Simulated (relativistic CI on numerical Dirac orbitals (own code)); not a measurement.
**Bk⁶⁸⁺: sensitivity of the levels to the model**

Base calculation: Dirac-Coulomb-Breit CI, KLI orbitals optimised for each configuration, QED by a radiative potential, unscaled Slater integrals.

CI space (outside the closed core [Ar]): 3d10 4s, 3d10 4p, 3d10 4d, 3d10 4f, 3d10 5s, 3d10 5p, 3d10 5d, 3d10 5f, 3d10 5g, 3d9 4p2, 3d9 4s2, 3d8 4s 4p2, 3d10 6s, 3d9 4p 4d, 3d10 6p, 3d10 6d. Levels of other configurations are missing.

The lowest level and the first level of each name with at least 55 % of one term (blank where a level has no safe partner in the second run):

| Level | Base (eV) | Shift (eV) |
| --- | --- | --- |
| 3d10 4s 2S_1/2 | 0.00 | 0.00 |
| 3d10 4p 2P°_1/2 | 161.73 | +0.18 |
| 3d10 4p 2P°_3/2 | 592.99 | +0.03 |
| 3d10 4d 2D_3/2 | 822.90 | -0.06 |
| 3d10 4d 2D_5/2 | 909.31 | -0.09 |
| 3d10 4f 2F°_5/2 | 1148.19 | -0.08 |
| 3d10 4f 2F°_7/2 | 1174.63 | -0.10 |
| 3d10 5s 2S_1/2 | 2130.65 | -0.17 |
| 3d10 5p 2P°_1/2 | 2209.92 | -0.08 |
| 3d10 5p 2P°_3/2 | 2415.67 | -0.07 |
| 3d10 5d 2D_3/2 | 2526.96 | -0.16 |
| 3d10 5d 2D_5/2 | 2569.50 | -0.14 |
| 3d10 5f 2F°_5/2 | 2676.75 | -0.15 |
| 3d10 5f 2F°_7/2 | 2691.45 | -0.13 |
| 3d10 5g 2G_7/2 | 2750.57 | -0.12 |
| 3d10 5g 2G_9/2 | 2757.18 | -0.12 |
| 3d9 4s2 2D_5/2 | 2999.96 | +1.79 |
| 3d10 6s 2S_1/2 | 3202.47 | -0.16 |
| 3d9 4s2 2D_3/2 | 3241.60 | +1.78 |
| 3d10 6p 2P°_1/2 | 3246.69 | -0.06 |
| 3d10 6p 2P°_3/2 | 3360.81 | -0.08 |
| 3d10 6d 2D_3/2 | 3422.94 | -0.15 |

At this charge energies of transitions that change n are usually good to better than 1 %, and those within a shell (Δn = 0) to a few per cent.

(1) One thing was changed in a second run, which moved the levels as shown. Which?
A. Breit term removed
B. configuration mixing switched off
C. QED terms removed

Results:

(1) B. Configuration mixing switched off. Without mixing, levels that were pushed by configurations of the same parity and J return to their single-configuration places.

LS names give the leading component of a level, which can be under half, so a name can repeat, a term be missing and a line seem to break the LS rules.

Cost: of two timed runs behind this, the shorter needed 0.54 s of wall time and the longer 0.58 s, on one thread (processor not recorded).
